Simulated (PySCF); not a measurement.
## Correlation energy of Lr⁶²⁺ (lawrencium, charge +62)

[Kr] 4d5, high-spin 6S determinant. Calculation: PySCF 2.14, in an even-tempered Gaussian basis (18 s from 9.8 bohr⁻², ratio 2.5; 14 p from 13 bohr⁻², ratio 2.5; 8 d from 13 bohr⁻², ratio 2.5; 4 f from 56 bohr⁻², ratio 2.7; 3 g from 84 bohr⁻², ratio 2.7); scalar relativity by spin-free X2C-1e. Frozen: [Ar] 3d10; 13 electrons correlated; the 36 highest virtual orbitals of each spin left out.

```tsv
level	correlation energy (mhartree)
CCSD	-290.13
(T)	-0.41
CCSD(T)	-290.54
```

Diagnostics: T1 = 0.00014, D1 = 0.0003, largest double amplitude 0.015.

Question: Is a single reference adequate?

Answer: Yes, within this model without spin-orbit coupling: T1 lies below 0.03 and no double amplitude reaches 0.07.

At this charge the one-electron X2C treatment keeps the bare 1/r₁₂, with no two-electron picture change or Breit term. The effect here is smaller than on the frozen 1s shell; and a scalar Hamiltonian misses the large spin-orbit splitting of the p shells, which matters for ns² → np² pairs.

Spin-orbit coupling is strong in this species, so the high-spin LS determinant is a model state.
